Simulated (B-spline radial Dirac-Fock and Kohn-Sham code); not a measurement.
## Magnetic form factor of the 3d shell of Rn⁶⁵⁺

System: radon as Rn⁶⁵⁺ in the configuration [Ar] 3d3.

Input file task.json (cfg lists n, l and occupation; rrms is the nuclear radius in fm):

```json
{"items": [{
  "Z": 86,
  "q": 65,
  "cfg": [[1, 0, 2], [2, 0, 2], [2, 1, 6], [3, 0, 2], [3, 1, 6], [3, 2, 3]],
  "A": 222,
  "rrms": 5.6915,
  "do": ["scatter"],
  "s": [0.0, 0.08, 0.1, 0.12, 0.14, 0.17, 0.21, 0.25, 0.3, 0.36, 0.44, 0.52, 0.63, 0.76, 0.91, 1.1, 1.32, 1.59, 1.91, 2.3, 2.77, 3.33, 4.01],
  "pz": [0, 0.1, 0.15, 0.21, 0.31, 0.46, 0.67, 0.97, 1.4, 2.1, 3.0, 4.4, 6.5, 9.5, 14.0, 20.0, 29.0, 43.0, 63.0, 92.0, 130.0],
  "hv_scatter": [1000, 2000, 5000, 8047.8, 17479.3, 50000, 200000, 500000]
}]}
```

Command: `python xray_run.py task.json out`

Calculated with a radial atomic solver, using relativistic Hartree-Fock (Dirac-Fock) wave functions, averaged over the configuration. ⟨j_K⟩ is the integral of the 3d radial density with the spherical Bessel function j_K(4πsr), s = sin θ/λ.

```tsv
s (Å⁻¹)	⟨j0⟩	⟨j2⟩	⟨j4⟩
0	1.0000	0.0000	0.0000
0.08	0.9989	0.0004	0.0000
0.1	0.9984	0.0007	0.0000
0.12	0.9976	0.0009	0.0000
0.14	0.9968	0.0013	0.0000
0.17	0.9952	0.0019	0.0000
0.21	0.9928	0.0029	0.0000
0.25	0.9898	0.0041	0.0000
0.3	0.9853	0.0059	0.0000
0.36	0.9789	0.0084	0.0000
0.44	0.9686	0.0125	0.0001
0.52	0.9564	0.0173	0.0001
0.63	0.9367	0.0250	0.0003
0.76	0.9092	0.0356	0.0005
0.91	0.8724	0.0496	0.0011
1.1	0.8191	0.0693	0.0022
1.32	0.7502	0.0939	0.0043
1.59	0.6586	0.1246	0.0084
```

Radial moments of the shell: ⟨r²⟩ = 0.02236, ⟨r⁴⟩ = 0.0008340, ⟨r⁶⟩ = 4.672e-05 in powers of bohr.
